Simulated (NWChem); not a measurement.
System: AlH$_{4}$OCl; SMILES of its parts O.[Cl][AlH2]

NWChem input:

```
start job
memory heap 200 mb stack 900 mb global 1100 mb
geometry units angstroms noautosym nocenter noautoz
  Al     0.833187    -0.500074    -0.064504
  H      1.613256    -0.595866    -1.439226
  H      1.444782    -0.998639     1.318934
  Cl    -0.573260     1.142876     0.083372
  O     -0.687958    -1.806968    -0.222176
  H     -1.476136    -1.236140    -0.197940
  H     -0.769432    -2.434329     0.509602
end
basis spherical
  * library def2-svpd
end
dft
  xc pbe0
  iterations 150
end
property
  response 1 0.0773
end
task dft property
```

Structure relaxed at the PBE0/def2-SVP level.

Field at 589 nm.

Task: Predict the main results of this run. (PBE0/def2-SVPD.) Quantities: isotropic polarisability (bohr³); anisotropy (bohr³).

Result: 
```
Item                              Result
--------------------------------  ------
isotropic polarisability (bohr³)    52.9
anisotropy (bohr³)                   8.4
```
